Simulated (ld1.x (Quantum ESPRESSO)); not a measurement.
## Configuration tests for Hf (Z = 72) (TM)

Hf (Z = 72), norm-conserving Troullier–Martins (Kleinman–Bylander form), made with ld1.x (Quantum ESPRESSO) 7.5 (PBE, fully relativistic). Core [Xe] 4f14, reference 5d2 6s2 6p0. Waves: 6s (bound): rc 2.90 bohr; 5d (bound): rc 2.75 bohr; 6p (bound, empty): rc 3.90 bohr. Local part: the p channel. Core correction: none.

Open shells are filled in proportion to 2j + 1 (rel_dist='average').

Energies are relative to the spin-unpolarised reference configuration 5d2 6s2 6p0; without spin polarisation the order of configurations can differ from experiment. The p channel is local and has no spin–orbit splitting in the pseudo-atom.

| valence configuration | charge | ΔE all-electron (eV) | error AE − PS (meV) |
| --- | --- | --- | --- |
| 5d2 6s1 6p0 | +1 | 7.980 | +4.9 |
| 5d2 6s0 6p0 | +2 | 22.160 | +102 |
| 5d1 6s0 6p0 | +3 | 43.943 | +236 |
| 5d1 6s2 6p1 | 0 | 1.930 | +9.6 |
| 5d2.5 6s1.5 6p0 | 0 | 1.253 | +5.3 |
| 5d3 6s0 6p0 | +1 | 9.991 | +95 |
| 5d3 6s1 6p0 | 0 | 2.589 | +17 |

Levels in the configuration 5d2 6s0 6p0:

| level | all-electron (eV) | pseudo (eV) |
| --- | --- | --- |
| 5d j=3/2 | -17.045 | -17.062 |
| 5d j=5/2 | -16.467 | -16.459 |

Run time: the run behind this took 2.4 s on one thread (processor not recorded).
